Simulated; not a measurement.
The numbers below are computed, except where a source is named.
Valence configurations of Rn III. Code: a radial shooting solver on a logarithmic mesh with Libxc functionals. Model: scalar-relativistic Kohn-Sham, r2SCAN, spin-polarised, spherical densities, finite nucleus; open shells are filled with parallel spins first (spin-orbit coupling, left out, can overturn this in heavy ions); meta-GGA in the generalised Kohn-Sham scheme; Fermi nuclear charge, rms radius 5.6915 fm. Energies are relative to [Hg] 6p4; eigenvalues in eV for spin up.

[
 {"valence": "[Hg] 6p4", "E (eV)": "0.000", "moment (Bohr magnetons)": "2", "e(4f)": "-239.02", "e(5d)": "-67.290", "e(6p)": "-26.109", "e(6s)": "-41.968"},
 {"valence": "[Xe] 4f13 5d10 6s2 6p5", "E (eV)": "224.54", "moment (Bohr magnetons)": "2", "e(4f)": "-262.97", "e(5d)": "-75.015", "e(6p)": "-27.506", "e(6s)": "-44.456"},
 {"valence": "[Xe] 4f14 5d10 6s1 6p5", "E (eV)": "15.900", "moment (Bohr magnetons)": "2", "e(4f)": "-240.86", "e(5d)": "-69.043", "e(6p)": "-26.880", "e(6s)": "-43.202"},
 {"valence": "[Xe] 4f14 5d9 6s2 6p5", "E (eV)": "44.163", "moment (Bohr magnetons)": "2", "e(4f)": "-246.52", "e(5d)": "-72.974", "e(6p)": "-27.331", "e(6s)": "-44.166"},
 {"valence": "[Xe] 4f14 5d10 6p6", "E (eV)": "33.191", "moment (Bohr magnetons)": "0", "e(4f)": "-242.61", "e(5d)": "-70.373", "e(6p)": "-26.745", "e(6s)": "-"},
 {"valence": "[Xe] 4f12 5d10 6s2 6p6", "E (eV)": "468.87", "moment (Bohr magnetons)": "2", "e(4f)": "-287.42", "e(5d)": "-82.860", "e(6p)": "-28.861", "e(6s)": "-46.880"},
 {"valence": "[Xe] 4f13.5 5d10 6s0.5 6p6", "E (eV)": "135.13", "moment (Bohr magnetons)": "1", "e(4f)": "-253.61", "e(5d)": "-73.517", "e(6p)": "-27.517", "e(6s)": "-44.338"},
 {"valence": "[Xe] 4f13.5 5d10 6s1.5 6p5", "E (eV)": "118.06", "moment (Bohr magnetons)": "2", "e(4f)": "-251.84", "e(5d)": "-72.001", "e(6p)": "-27.191", "e(6s)": "-43.827"},
 {"valence": "[Xe] 4f14 5d10 6s1.5 6p4.5", "E (eV)": "7.986", "moment (Bohr magnetons)": "2", "e(4f)": "-239.94", "e(5d)": "-68.170", "e(6p)": "-26.494", "e(6s)": "-42.588"},
 {"valence": "[Xe] 4f13 5d9 6s2 6p6", "E (eV)": "273.96", "moment (Bohr magnetons)": "2", "e(4f)": "-270.56", "e(5d)": "-80.715", "e(6p)": "-28.684", "e(6s)": "-46.584"}
]

NIST lists [Hg] 6p4 as the ground configuration; this level of theory agrees among the configurations tried. The energies are those of spherical high-spin densities, not of single terms.

Run times: 10 timed runs behind this took 0.26 to 0.28 s of wall time each (median 0.28 s), on one thread (processor not recorded).
